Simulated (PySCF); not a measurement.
**How methods differ on the ionisation energy of Po⁺**

Po⁺ [Xe] 4f14 5d10 6s2 6p3 (4S) → Po²⁺ [Xe] 4f14 5d10 6s2 6p2 (3P), as a difference of total energies. Calculation: PySCF 2.14, in aug-cc-pVQZ-DK3 (10s9p7d4f2g, 118 functions); the spin-free X2C one-electron Hamiltonian (Gaussian nucleus). Correlated levels: valence: [Xe] 4f14 5d10 frozen. The calculations carry no spin-orbit coupling.

```json
{"method": "UHF", "ionisation energy (eV)": "17.486"}
{"method": "MP2 (valence)", "ionisation energy (eV)": "17.876"}
{"method": "SCS-MP2 (valence)", "ionisation energy (eV)": "17.763"}
{"method": "CCSD (valence)", "ionisation energy (eV)": "17.880"}
{"method": "CCSD(T) (valence)", "ionisation energy (eV)": "17.903"}
```

How much does correlation contribute at CCSD(T) (valence)?

17.903 − (17.486) = 0.417 eV, measured against UHF.

Spin-orbit coupling is strong in these open shells (close to jj coupling). The scalar numbers leave it out and a first-order estimate fails, so it can dominate the gap to the real levels.

Errors of the correlated levels include the incompleteness of this basis and the frozen core.

For comparison: 19.3 ± 1.7 eV (semi-empirical (NIST evaluation); NIST Atomic Spectra Database, ionization energies).
